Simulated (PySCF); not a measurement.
Compound: BMe2(malonaldehydate), C5H9BO2.
Structure used (PBE0-D3(BJ)/def2-SVP), in Å, numbered top down from 1:
```
atom  x, y, z in Å
B1     0.4085   -0.0191    0.5049
C2     0.4584   -0.0826    2.0946
H3    -0.5458   -0.1600    2.5434
H4     0.9387    0.8191    2.5071
H5     1.0437   -0.9511    2.4366
C6     1.7877    0.0208   -0.3035
H7     1.6490    0.0846   -1.3966
H8     2.3836   -0.8834   -0.0982
H9     2.3947    0.8879    0.0038
O10   -0.4283    1.2368    0.0903
C11   -1.2319    1.2160   -0.8861
C12   -1.6205    0.0553   -1.5534
C13   -1.2201   -1.1521   -0.9833
O14   -0.4164   -1.2442   -0.0109
H15   -1.6621    2.1905   -1.1663
H16   -2.3274    0.0856   -2.3799
H17   -1.6403   -2.1048   -1.3423
```

Probes without a nucleus sit at each ring's centroid and 1 Å off its mean plane on both sides; NICS is minus the shielding there, NICSzz its component along the normal. Level: GIAO KT2/pcSseg-1 (PySCF, non-relativistic, gas phase) on the PBE0-D3(BJ)/def2-SVP geometry, one conformer.

Ring bond lengths (Å): B1–O10 1.565, O10–C11 1.265, C11–C12 1.394, C12–C13 1.394, C13–O14 1.265, O14–B1 1.564.

Task: What do the NICS probes read (ppm)?

Result: 
| ring | type | NICS(0) | NICS(1), two faces | NICS(1)zz, two faces | rms pucker (Å) | centre to ring atoms, mean (Å) |
| --- | --- | --- | --- | --- | --- | --- |
| B1–O10–C11–C12–C13–O14 | 6-membered ring with B and 2 O | 4.8 | 0.9 / 1.9 | 7.7 / 8.5 | 0.11 | 1.40 |

Task: What do they say, and how far can they be read as aromaticity?

Result: 
- B1–O10–C11–C12–C13–O14: mean NICS(1)zz 8.1 ppm, deshielded. B1 has four or more neighbours, so the value isn't read as a sign of a π ring current.

Task: What is the mean of the two in-plane components of NICS at the first NICS(1) probe listed for ring B1–O10–C11–C12–C13–O14, 1 Å off the ring?

Result: The isotropic value is a third of the trace: (3 × 0.9 − (7.7))/2 = -2.5 ppm.

Task: How shielded are the nuclei of the rings and their hydrogens (means over atoms taken as equivalent)?

Result: 
```json
{"atoms": "B1", "environment": "boron bonded to 2 C and 2 O", "σ isotropic (ppm)": "89.3", "principal values of the symmetric part, first atom (ppm)": "71.5, 85.5, 111.0"}
{"atoms": "O10 (×2)", "environment": "oxygen bonded to B and C", "σ isotropic (ppm)": "33.6", "principal values of the symmetric part, first atom (ppm)": "-181.0, -51.8, 332.8"}
{"atoms": "C11 (×2)", "environment": "carbon bonded to C, O and H", "σ isotropic (ppm)": "12.6", "principal values of the symmetric part, first atom (ppm)": "-77.2, 6.8, 108.1"}
{"atoms": "C12", "environment": "carbon bonded to 2 C and H", "σ isotropic (ppm)": "83.9", "principal values of the symmetric part, first atom (ppm)": "-17.4, 119.1, 149.9"}
{"atoms": "H15 (×2)", "environment": "hydrogen on carbon", "σ isotropic (ppm)": "23.75", "principal values of the symmetric part, first atom (ppm)": "21.3, 24.8, 25.1"}
{"atoms": "H16", "environment": "hydrogen on carbon", "σ isotropic (ppm)": "26.18", "principal values of the symmetric part, first atom (ppm)": "25.3, 26.6, 26.7"}
```

Task: How do the values depend on the level or the medium?

Result: 
| level | NICS(0), B1–O10–C11–C12–C13–O14 | mean NICS(1)zz, B1–O10–C11–C12–C13–O14 |
| --- | --- | --- |
| KT2/pcSseg-1, gas | 4.8 | 8.1 |
| PBE0/pcSseg-1, gas | 4.4 | 6.8 |

The geometry is the same throughout.

Wall time of the runs with 17 atoms in the input: PBE0/pcSseg-1 NMR shielding, 26 s; KT2/pcSseg-1 NMR shielding, 27 s. They ran on one thread of Intel Xeon 6975P-C. Each time covers all that its run computed. The hosts were shared, so the times are rough.
